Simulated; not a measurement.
Reactions of C3H6BFSi, SMILES `C#C[SiH2]B(C)F`.

Program: an electronic-structure code. Geometries: PBE0-D4/def2-TZVP. ΔE: electronic, gas phase. CCSD(T)/CBS adds triple-zeta CCSD(T) − MP2 to the extrapolated MP2 energy (def2 sets, frozen cores). This one scheme is used for every species. Functionals use def2-TZVPP. Elements past krypton have def2 core potentials. For Sn, Te outer-core shells are correlated without core-valence functions, which leaves a few kJ/mol of doubt a bond. Each species was taken in one conformer, which may not be the lowest.

```csv
reaction,ωB97M-V (kJ/mol),HF/CBS(def2) (kJ/mol),CCSD/CBS(def2) (kJ/mol),CCSD(T)/CBS(def2) (kJ/mol)
`C#C[SiH2]B(C)F` + silanol → `CB(F)O[SiH3]` + `C#C[SiH3]`,-176,-198,-175,-173
`C#C[SiH2]B(C)F` + `BO` → `CB(F)[SiH2]O` + `BC#C`,50,37,47,50
`C#C[SiH2]B(C)F` + `C=N[SiH2]C` → `C=NB(C)F` + `C#C[SiH2][SiH2]C`,-67,-58,-65,-66
`C#C[SiH2]B(C)F` + `BC(F)[SiH3]` → `CB(F)[SiH2]F` + `BC([SiH3])C#C`,-176,-191,-187,-184
`C#C[SiH2]B(C)F` + acetic acid → `CB(F)OC(C)=O` + `C#C[SiH3]`,-139,-158,-139,-137
`C#C[SiH2]B(C)F` + `[NH2][SnH3]` → `C#C[NH][SnH3]` + `CB(F)[SiH3]`,74,71,82,83
`C#C[SiH2]B(C)F` + H₂Te → `C#C[TeH]` + `CB(F)[SiH3]`,66,69,63,62
`C#C[SiH2]B(C)F` + CH₃OH → `C#C[SiH2]CO` + `CBF`,-16,-14,-12,-12
`C#C[SiH2]B(C)F` + `N[SiH2][AlH2]` → `CB(F)[SiH2][AlH2]` + `C#C[SiH2]N`,-28,-24,-27,-28
`C#C[SiH2]B(C)F` + `CCOCN` → `CCOB(C)F` + `C#C[SiH2]CN`,-209,-211,-210,-209
```

Largest T1 diagnostic: 0.015, for `CC(=O)O`.

Wall times of runs on species here (3 to 14 atoms): PBE0-D4/def2-TZVPP single point (29 runs), 0.25 to 3.7 s each on 2 to 4 threads, plus one NVIDIA H100 GPU for 2 of the runs; PBE0-D4/def2-TZVP vibrational analysis (18 runs), 1.5 s to 2.9 min each on 2 to 4 threads. They ran on various AMD EPYC, Arm Neoverse and Intel Xeon processors (where recorded). Some hosts and some GPUs were shared, and the program was a development build.
